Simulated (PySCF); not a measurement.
Compounds:
1. `InChI=1S/C5H7NO2/c6-5(8)4(7)3-1-2-3/h3H,1-2H2,(H2,6,8)`
2. SMILES COCc1ccno1, C₅H₇NO₂
3. SMILES Clc1pcpcp1, C₃H₂ClP₃
4. SMILES O=C/C([SiH3])=C/OC(F)(F)F, C₄H₅F₃O₂Si
5. `C1(c2cnc(C#N)nn2)CC1`, C₇H₆N₄
6. `COc1ncoc1C`, C₅H₇NO₂

Calculated, not measured (PySCF 2.14): geometry from GFN2-xTB, shielding tensors at PBE0/pcSseg-1 (GIAO). Fast rotation and ring inversion assumed for equivalent nuclei, no relativistic terms, a single conformation, in vacuum.

Shifts are taken against calculated references (same method and geometry level): TMS for 1H (σref 31.72) and 13C (σref 186.93). Acid and N–H amide carbonyl carbons lie up to 10 ppm further downfield in solution (hydrogen bonding). Shifts are as computed. Against solution values, carbons near 30 ppm lie about +3 ppm off and those near 130 ppm about +5 ppm; carbons on Cl a further +6 ppm. Of 1211 compounds with measured shifts, 218 miss one by over three times the rms of a fit or turn the order of signals round; such compounds aren't used in these exercises. Groups on amide-type nitrogens are kept apart (slow C–N rotation). Carbons bonded to Cl come out too deshielded. OH and NH positions are gas-phase values without hydrogen bonding to other molecules.

(1) Which show a 13C signal above 185 ppm?

(2) Which show a 1H signal above 9 ppm from a carbon-bound hydrogen?

(3) Which give exactly 6 13C signals?

Answers

(1) 1 (207.4: ketone carbonyl carbon); 3 (219.5, 190.7: aromatic carbon bearing chlorine, aromatic CH); 4 (196.1: aldehyde carbonyl carbon).

(2) 3 (10.95: hydrogen on an aromatic CH); 4 (9.82: hydrogen on an aldehyde carbonyl carbon).

(3) 5 (δ 171.4, 151.3, 150.3, 121.2, 19.8, 17.9).

Time and hardware: 6 timed runs behind this (PBE0/pcSseg-1 NMR shielding; inputs of 9 to 17 atoms) took 22 s to 1.7 min of wall time each (median 49 s), on one thread of Arm Neoverse V1 or Intel Xeon at 2.7 GHz (where recorded). Some hosts were shared, so the times are rough.
